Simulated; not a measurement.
`NB(N)O[SiH3]` + `O=CO` → `NB(N)O` + `O=CO[SiH3]`  (formal exchange of groups at a B–O bond)

Isolated molecules relaxed with PBE0-D4/def2-TZVP; ΔE leaves out vibrations. CCSD(T)/CBS is the MP2 limit (def2-TZVPP, def2-QZVPP) plus CCSD(T) − MP2 in def2-TZVPP, frozen cores. This one scheme is used for every species. Functionals use def2-TZVPP. One conformer a species, not always the lowest.

```json
{"level": "r2SCANh", "ΔE (kJ/mol)": "18.1"}
{"level": "CCSD/def2-TZVPP", "ΔE (kJ/mol)": "16.9"}
```

(1) What does CCSD(T)/CBS give? (Estimate.)

Largest T1 diagnostic among the species: 0.016.

Results:

(1) Computed: +15.7 kJ/mol. The listed levels differ from it by 2.4, 1.2 kJ/mol.

Leaving LDA and LC-ωPBE aside and taking each functional with its dispersion term where it has one, the values, not all of them listed here, spread over 4.8 kJ/mol, from ωB97M-V to B97M-V. In def2-TZVPP, CCSD(T) changes the Hartree–Fock value by −3.3 kJ/mol (the triples alone add −0.5 kJ/mol) and MP2 changes it by −3.6 kJ/mol.

CCSD(T)/CBS has its own doubt, a few kJ/mol and more with outer-core shells, so smaller differences from it don't rank the levels.

Wall-clock times of runs on species here (5 to 8 atoms): LC-wPBE/def2-TZVPP single point (2 runs), 1.6 to 2 s each; CCSD(T)/def2-QZVPP single point, 8 min. They ran on 2 threads of AMD EPYC or Arm Neoverse V2. The hosts were shared, and the program was a development build.
